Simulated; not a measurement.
Values are calculated unless marked as measured or tabulated.
Orbital eigenvalues (eV) of the mendelevium ion Md2+, [Rn] 5f13, of relativity; Dirac values are averaged over j with weights 2j + 1. Spin-unpolarised spherical Kohn-Sham, PBE, point nucleus unless stated (finite: rms radius 5.8921 fm), a radial shooting solver on a logarithmic mesh with Libxc functionals. A level marked "c x" has the speed of light scaled by that factor and shares open shells by 2j + 1; other Dirac levels either fill j = l - 1/2 first or share by 2j + 1.

| shell | non-rel. |
|---|---|
| 3p | -5286.0 |
| 3d | -4694.6 |
| 4s | -1484.3 |
| 4p | -1333.3 |
| 4d | -1050.2 |
| 4f | -654.01 |
| 5s | -330.87 |
| 5p | -268.89 |
| 5d | -158.57 |
| 6s | -52.760 |
| 6p | -36.140 |
| 5f | -27.891 |

Give the values at the level "Dirac, 2j+1 shares".

Answer. 
shell  Dirac, 2j+1 shares  change of magnitude (%)
3p                -5967.4                   +12.89
3d                -4670.0                    -0.52
4s                -1983.4                   +33.62
4p                -1520.8                   +14.06
4d                -1042.8                    -0.70
4f                -603.63                    -7.70
5s                -467.48                   +41.29
5p                -316.65                   +17.76
5d                -155.60                    -1.87
6s                -76.590                   +45.17
6p                -41.963                   +16.11
5f                -20.069                   -28.04

Cost: of two timed runs behind this, the shorter needed 0.19 s of wall time and the longer 0.28 s, on one thread (processor not recorded).
